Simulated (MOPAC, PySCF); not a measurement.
Positional isomers: benzothiophene ethynyl+boryl. Isolated molecules, 0 K electronic values unless said otherwise. One relaxed conformer stands for each flexible species; it need not be the lowest. Strings in code marks are SMILES.

Quantity: electronic energy of isomers of C10H7BS relative to `Bc1cc2c(C#C)cccc2s1`, in kcal/mol. Semi-empirical values (MOPAC) are differences of heats of formation.

Level 1: PBE0-D3(BJ)/def2-TZVP // PBE0-D3(BJ)/def2-SVP (PySCF)
Level 2: PBE/6-31G* // PBE0-D3(BJ)/def2-SVP (PySCF)
Level 3: HF/STO-3G // PBE0-D3(BJ)/def2-SVP (PySCF)
Level 4: PM6 // PBE0-D3(BJ)/def2-SVP (MOPAC)

```tsv
species	level 1	level 2	level 3	level 4
`Bc1cc(C#C)c2sccc2c1`	4.60	5.05	2.74	3.53
`Bc1c(C#C)ccc2ccsc12`	6.15	6.44	4.28	2.62
`Bc1c(C#C)ccc2sccc12`	6.82	7.00	5.23	3.48
`Bc1cc2cc(C#C)ccc2s1`	0.72	0.73	-0.14	-0.28
`Bc1cc(C#C)cc2ccsc12`	5.02	5.51	2.72	2.65
```
